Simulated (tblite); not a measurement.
H6BP, triplet, at the geometry of the source list (a higher spin typed on purpose: for a closed-shell molecule this is an excited state); tblite with GFN1-xTB.

The tblite input:
```
$ tblite run mol.xyz --method gfn1 --charge 0 --spin 2 --efield 0,0,0.1 --json tblite.json --no-restart

# file mol.xyz
8

B      0.36690000     0.85550000     0.59250000
H      1.48550000     0.56600000     0.88240000
H      0.28800000     1.78950000    -0.14270000
H     -0.37050000     0.91610000     1.52620000
P     -0.26610000    -0.62040000    -0.42970000
H      0.35640000    -0.97610000    -1.61900000
H     -1.56330000    -0.63340000    -0.92520000
H     -0.29690000    -1.89720000     0.11560000
```

**Question.** Predict the main parts of the log of this tblite run.

**Answer.** 
```
xTB calculator
 | screened Coulomb repulsion
 | Coulomb electrostatics
 |  * isotropic Klopman-Ohno-Mataga-Nishimoto electrostatics
 |  * onsite third-order electrostatics
 | DFT-D3(BJ) dispersion correction
 | Interactions (1)
 | [1] electric field

halogen bonding energy    0.0000000000000E+00 Eh
repulsion energy          7.5120164151871E-02 Eh
dispersion energy        -1.8501937012222E-03 Eh
interaction energy        0.0000000000000E+00 Eh
number of electrons       1.4000000000000E+01 e
integral cutoff           2.3778036236194E+01 bohr

------------------------------------------------------------
  cycle        total energy    energy error   density error
------------------------------------------------------------
      1     -6.945003931978  -7.0182739E+00   2.6072159E-01
      2     -6.927657654721   1.7346277E-02   1.5466954E-01
      3     -6.429784681979   4.9787297E-01   2.0691926E-01
      4     -6.916757536415  -4.8697285E-01   7.9130524E-02
      5     -6.941694806866  -2.4937270E-02   4.3724828E-02
      6     -6.943575357233  -1.8805504E-03   3.2512084E-02
      7     -6.945224804363  -1.6494471E-03   2.5211245E-02
      8     -6.946728912563  -1.5041082E-03   1.4982923E-02
      9     -6.946956127235  -2.2721467E-04   1.2809045E-02
     10     -6.947416921947  -4.6079471E-04   2.0291613E-03
     11     -6.947392987350   2.3934597E-05   2.0645157E-03
     12     -6.947421065609  -2.8078259E-05   4.1240640E-04
     13     -6.947416548826   4.5167827E-06   1.0039560E-03
     14     -6.947420867015  -4.3181886E-06   4.3794740E-04
     15     -6.947421235518  -3.6850292E-07   2.8485796E-04
     16     -6.947421478084  -2.4256673E-07   1.0392521E-04
     17     -6.947421530275  -5.2190726E-08   3.1886128E-05
     18     -6.947421534211  -3.9361190E-09   1.1510075E-05
------------------------------------------------------------

electronic energy        -7.0206915046620E+00 Eh
total energy             -6.9474215342113E+00 Eh

Post processing:
 | Mayer-Wiberg bond orders

[Info] JSON dump of results written to 'tblite.json'
```
